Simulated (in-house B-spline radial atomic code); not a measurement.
## Response and correlation of the nobelium ion No¹⁰⁰⁺

Closed shell 1s2. Computed with a B-spline radial code for spherical atoms: Dirac-Hartree-Fock, relativistic RPA (time-dependent Dirac-Hartree-Fock) for the response and second-order many-body perturbation theory for correlation, no-pair Dirac-Coulomb Hamiltonian, finite nucleus.

Command:
```bash
python run_mb.py task.json out
```
Settings (nuclear radius in fm, box in bohr, cutoff in hartree):
```
basis_form          2
Z                   102
core_configuration  1s2
rms_radius          5.89892
mass_number         259
speed_of_light      137.036
box_radius          1.121
lmax                7
intervals           53
virtual_cutoff      260100.0
```

Time taken, with all properties: 0.2 s on 1 thread of Arm Neoverse V1, with other jobs on the host.

```tsv
multipole (bohr³, bohr⁵, bohr⁷)	uncoupled	coupled RPA
dipole	4.0192e-08	4.0437e-08
quadrupole	9.8577e-12	?
octupole	7.0078e-15	7.0291e-15
```

(1) What is the coupled quadrupole polarisability?

(2) Which subshells carry the dipole polarisability?

(3) What does the dipole shielding factor come to?

Dipole polarisability at imaginary frequency:

| u (Eh) | α(iu) (bohr³) |
| --- | --- |
| 0 | 4.044e-08 |
| 20.3 | 4.043e-08 |
| 50.8 | 4.043e-08 |
| 102 | 4.042e-08 |
| 152 | 4.04e-08 |
| 203 | 4.037e-08 |
| 305 | 4.03e-08 |
| 406 | 4.019e-08 |
| 508 | 4.005e-08 |
| 711 | 3.969e-08 |
| 1020 | 3.892e-08 |
| 1520 | 3.724e-08 |
| 2030 | 3.509e-08 |
| 3050 | 3.02e-08 |
| 5080 | 2.115e-08 |
| 10200 | 9.083e-09 |

(4) What dispersion coefficients follow for two such ions (the dispersion part alone)?

Lowest J = 1 odd-parity excitations:

```json
{"energy (eV)": "123540", "oscillator strength": "0.185", "leading channel": "1s1/2 → p1/2", "weight": "1.0"}
{"energy (eV)": "130940", "oscillator strength": "0.395", "leading channel": "1s1/2 → p3/2", "weight": "1.0"}
{"energy (eV)": "148520", "oscillator strength": "0.0247", "leading channel": "1s1/2 → p1/2", "weight": "1.0"}
{"energy (eV)": "150730", "oscillator strength": "0.0869", "leading channel": "1s1/2 → p3/2", "weight": "1.0"}
```

Second-order correlation energy by the highest angular momentum of the excited pair (hartree): s -0.03259, p -0.0266, d -0.003609, f -0.001008, g -0.0003935, h -0.0001875, i -8.22e-05, k -4.718e-05.

(5) What is the second-order correlation energy at the partial-wave limit?

## Answers

(1) 9.8999e-12 atomic units, +0 % against the uncoupled value.

(2) 1s1/2 100.0 %.

(3) The dipole shielding factor is 0.020, against the exact N/Z = 2/102 = 0.020 of the non-relativistic theorem.

(4) C6 = (3/π)∫α(iu)²du = 6.569e-12 hartree·bohr⁶ and C8 = 9.158e-15 hartree·bohr⁸.

(5) The listed waves sum to -0.064524 hartree; extrapolating the increments as (l + 1/2)⁻⁴ gives -0.06462 hartree, -0.879 eV per electron.
